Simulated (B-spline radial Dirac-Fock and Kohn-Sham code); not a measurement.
# Electron momentum distribution of Fm⁹⁴⁺: Compton profiles

System: the Fm⁹⁴⁺ ion in the configuration [He] 2s2 2p2.

These are calculated numbers from a radial B-spline solver; the model is the impulse approximation on Dirac-Fock densities. pz is in atomic units of momentum; subshell profiles are per electron, for a selection of subshells; open shells are spread over both j values by their weights.

| pz | J total | J 1s1/2 | J 2s1/2 | J 2p1/2 | J 2p3/2 |
| --- | --- | --- | --- | --- | --- |
| 0 | 0.08283 | 0.00644 | 0.0226 | 0.0107 | 0.0132 |
| 1.4 | 0.08263 | 0.00644 | 0.0225 | 0.0107 | 0.0132 |
| 1.6 | 0.08257 | 0.00644 | 0.0225 | 0.0107 | 0.0132 |
| 1.8 | 0.08250 | 0.00643 | 0.0224 | 0.0107 | 0.0132 |
| 2 | 0.08243 | 0.00643 | 0.0224 | 0.0107 | 0.0132 |
| 2.5 | 0.08220 | 0.00643 | 0.0223 | 0.0107 | 0.0132 |
| 3 | 0.08193 | 0.00643 | 0.0222 | 0.0107 | 0.0132 |
| 4 | 0.08124 | 0.00642 | 0.0218 | 0.0107 | 0.0132 |
| 5 | 0.08037 | 0.00640 | 0.0214 | 0.0107 | 0.0132 |
| 7 | 0.07809 | 0.00637 | 0.0203 | 0.0107 | 0.0132 |
| 10 | 0.07356 | 0.00630 | 0.0182 | 0.0106 | 0.0130 |
| 15 | 0.06391 | 0.00614 | 0.0140 | 0.0104 | 0.0125 |
| 20 | 0.05327 | 0.00592 | 0.00986 | 0.00982 | 0.0114 |
| 30 | 0.03455 | 0.00536 | 0.00387 | 0.00790 | 0.00811 |
| 40 | 0.02239 | 0.00471 | 0.00134 | 0.00562 | 0.00491 |
| 60 | 0.01139 | 0.00338 | 0.000562 | 0.00236 | 0.00146 |
| 100 | 0.004354 | 0.00154 | 0.000406 | 0.000412 | 0.000137 |

J(0) = 0.08283. The 2s1/2 subshell gives the largest part, 55 %.

Mean momentum ⟨p⟩ by subshell (a.u.): 1s1/2 133, 2s1/2 48.5, 2p1/2 62.0, 2p3/2 47.4.
